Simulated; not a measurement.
Reactions of `OC(F)[TeH]`.

Isolated molecules relaxed with PBE0-D4/def2-TZVP; ΔE leaves out vibrations. CCSD(T)/CBS is the MP2 limit (def2-TZVPP, def2-QZVPP) plus CCSD(T) − MP2 in def2-TZVPP, frozen cores. This one scheme is used for every species. DFT in def2-TZVPP. B3LYP here is the variant with VWN-RPA as its local correlation; programs differ in this. def2 core potentials past Kr. For Se, Te outer-core shells are correlated without core-valence functions, which leaves a few kJ/mol of doubt a bond. Scalar relativity is left out up to krypton. Each species was taken in one conformer, which may not be the lowest.

```json
{"reaction": "`OC(F)[TeH]` + SiH₄ → `OC([SiH3])[TeH]` + H–F", "PBE0-D4 (eV)": "-0.38", "B3LYP-D4 (eV)": "-0.32", "r2SCAN-D4 (eV)": "-0.28", "CCSD(T)/CBS(def2) (eV)": "-0.52"}
{"reaction": "`OC(F)[TeH]` + `C=[Se]` → `[Se]=C[TeH]` + `OCF`", "PBE0-D4 (eV)": "-0.46", "B3LYP-D4 (eV)": "-0.45", "r2SCAN-D4 (eV)": "-0.48", "CCSD(T)/CBS(def2) (eV)": "-0.41"}
{"reaction": "`OC(F)[TeH]` + PH₃ → `P[TeH]` + `OCF`", "PBE0-D4 (eV)": "-0.81", "B3LYP-D4 (eV)": "-0.77", "r2SCAN-D4 (eV)": "-0.74", "CCSD(T)/CBS(def2) (eV)": "-0.79"}
{"reaction": "`OC(F)[TeH]` + `N=C(N)[SeH]` → `N=C(N)[TeH]` + `OC(F)[SeH]`", "PBE0-D4 (eV)": "-0.04", "B3LYP-D4 (eV)": "-0.04", "r2SCAN-D4 (eV)": "-0.04", "CCSD(T)/CBS(def2) (eV)": "-0.05"}
```

Largest T1 diagnostic: 0.015, for `[Se]=C[TeH]`.

Wall times of runs on species here (2 to 10 atoms): PBE0-D4/def2-TZVPP single point (12 runs), 0.15 to 12 s each; r2SCAN-D4/def2-TZVPP single point (12 runs), 0.5 to 15 s each; MP2/def2-QZVPP single point (8 runs), 4.3 to 69 s each; PBE0-D4/def2-TZVP vibrational analysis (11 runs), 1.2 s to 5.5 min each. They ran on 2 to 4 threads of various AMD EPYC and Arm Neoverse processors (where recorded). Some hosts were shared, and the program was a development build.
